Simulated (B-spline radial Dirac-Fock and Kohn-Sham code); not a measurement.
## Internal conversion coefficients of Sg at 76.9 keV

Z = 106 (seaborgium), transition energy 76.9 keV. Model: a Dirac-Hartree-Slater potential of the neutral atom with a Latter tail (no hole, which puts coefficients of high multipoles low close above an edge), finite nucleus with surface currents. Program: a radial B-spline solver. The K shell is not open to conversion at this energy. Subshells that would emit electrons below 1 keV are left out.

Input of the calculation (task.json; shells as n, l, electrons):

```json
{"items": [{
  "Z": 106,
  "q": 0,
  "cfg": [[1, 0, 2], [2, 0, 2], [2, 1, 6], [3, 0, 2], [3, 1, 6], [3, 2, 10], [4, 0, 2], [4, 1, 6], [4, 2, 10], [4, 3, 14], [5, 0, 2], [5, 1, 6], [5, 2, 10], [5, 3, 14], [6, 0, 2], [6, 1, 6], [6, 2, 4], [7, 0, 2]],
  "A": 269,
  "rrms": 5.9666,
  "do": "conversion",
  "gamma": [76.9],
  "edges": {"L1": 32891.52, "L2": 32000.61, "L3": 23958.97, "M1": 8699.21, "M2": 8263.69, "M3": 6339.07, "M4": 5644.81, "M5": 5292.63, "N1": 2413.63, "N2": 2202.87, "N3": 1664.25, "N4": 1330.63, "N5": 1238.29, "N6": 797.77, "N7": 771.04, "O1": 590.79, "O2": 499.12, "O3": 351.33, "O4": 216.27, "O5": 194.6, "P1": 96.06, "P2": 65.76}
}]}
```

Run with: `python xray2_run.py task.json out`

```
subshell  electron energy (keV)        E1        E2      E3        M1        M2
      L1                  44.01    0.0819      3.95    70.1      28.2       442
      L2                  44.90     0.101      67.9    1830      4.53      39.5
      L3                  52.94    0.0813      39.7     902    0.0815       150
      M1                  68.20    0.0208      1.38    33.3      7.00       131
      M2                  68.64    0.0220      19.5     668      1.26      14.1
      M3                  70.56    0.0194      12.1     306    0.0231      47.3
      M4                  71.26   0.00294     0.219    24.3   0.00238      1.01
      M5                  71.61   0.00308    0.0814    42.6   0.00113    0.0280
      N1                  74.49   0.00604     0.435    11.3      2.02      39.4
      N2                  74.70   0.00608      5.71     207     0.368      4.35
      N3                  75.24   0.00544      3.59    93.0   0.00671      14.1
      N4                  75.57  0.000920    0.0740    8.37  0.000786     0.350
      N5                  75.66  0.000965    0.0260    14.9  0.000368   0.00942
      N6                  76.10  2.66e-05  0.000520  0.0390  1.00e-05  0.000242
      N7                  76.13  3.06e-05  0.000533  0.0137  8.11e-06  0.000103
   total                            0.358       158    4320      44.4       904
```

Question: For a pure E3 transition, what fraction of decays emits a photon?

Answer: 1/(1 + α) = 0.000231 with the total α = 4320; the total includes the outer subshells that are not listed.
